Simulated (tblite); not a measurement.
C6H11NOSi2.
SMILES with atom numbers: `[N:1]#[C:2][CH2:3][C:4]1=[C:5]([CH2:6][CH2:7][OH:8])[SiH2:9][SiH2:10]1` (hydrogens: H11, H12 on C3; H13, H14 on C6; H15, H16 on C7; H17 on O8; H18, H19 on Si9; H20, H21 on Si10)

Computed geometry: GFN2-xTB, gas phase.

Problem. List the bond lengths, angles and torsions at this level.

Solution. 
```csv
bond,length (Å)
N1≡C2,1.144
C2–C3,1.439
C3–C4,1.507
C4=C5,1.347
C5–C6,1.491
C6–C7,1.529
C7–O8,1.406
C5–Si9,1.909
Si9–Si10,2.333
C4–Si10,1.904
"C3–H11, C3–H12",1.094
"C6–H13, C6–H14",1.096
"C7–H15, C7–H16",1.097
O8–H17,0.964
"Si9–H18, Si9–H19",1.467
"Si10–H20, Si10–H21",1.468
```

Bonds in one row agree within 0.01 Å and their mean is given. A selection of angles:
```csv
angle,degrees
N1–C2–C3,177.1
C2–C3–C4,108.6
C2–C3–H11,109.1
C4–C3–H11,110.7
H11–C3–H12,108.8
C3–C4–C5,125.5
C3–C4–Si10,128.7
C5–C4–Si10,105.8
C4–C5–C6,126.4
C4–C5–Si9,104.2
C6–C5–Si9,129.4
C5–C6–C7,111.9
C5–C6–H13,108.6
C5–C6–H14,111.3
C7–C6–H13,109.1
H13–C6–H14,106.9
C6–C7–O8,113.0
C6–C7–H15,109.3
O8–C7–H15,110.8
O8–C7–H16,105.4
H15–C7–H16,108.2
C7–O8–H17,108.8
C5–Si9–Si10,75.3
C5–Si9–H18,113.8
Si10–Si9–H18,122.2
H18–Si9–H19,106.9
Si9–Si10–H20,123.5
C4–Si10–Si9,74.7
C4–Si10–H20,112.6
C4–Si10–H21,111.8
H20–Si10–H21,106.1
```

Torsions: C2–C3–C4–C5 66° (synclinal); C3–C4–C5–C6 0° (synperiplanar); C4–C5–C6–C7 149° (anticlinal); C5–C6–C7–O8 -177° (antiperiplanar); C4–C5–Si9–Si10 0° (synperiplanar); C5–Si9–Si10–C4 0° (synperiplanar); C3–C4–Si10–Si9 178° (antiperiplanar); H17–O8–C7–C6 -56° (synclinal). The mirror-image conformer, all signs reversed, is as good.

Si10 (SiH2 silicon) has angles from 74.7° to 123.5°. Of the pairs four or more bonds apart, Si9···H15 is among the closest relative to their van der Waals radii: 3.00 Å, 91 % of the sum of Bondi's values. O8 (alcohol oxygen) is bent (angle 108.8°). Si9 (SiH2 silicon) has angles from 75.3° to 122.2°. The 4-membered ring C4–C5–Si9–Si10 has internal angles of 74.7° to 105.8° (sum 360°, against 360° for a flat polygon); it is planar, 0.00 Å rms from its mean plane, widest ring torsion 0°. The C–C distances run from 1.347 Å (C4=C5, drawn double) to 1.529 Å (C6–C7, drawn single), a spread of 0.182 Å.

Point group: C1 (no symmetry element, even within 0.4 Å). Its lowest GFN2-xTB frequency is 14 cm⁻¹, too small to tell a flat minimum from a shallow saddle. The numbers are those of one conformer (C2–C3–C4–C5 66°, C4–C5–C6–C7 149°, C5–C6–C7–O8 -177°, C6–C7–O8–H -56°). 3 starts were optimised and ended at 0.00, 0.21 and 1.02 kcal/mol (GFN2-xTB); the lowest of these is shown.

Hardware: Arm Neoverse N1, one thread, no GPU, shared host. Cost: 3.4 s of wall time. These figures are those of the optimisation.
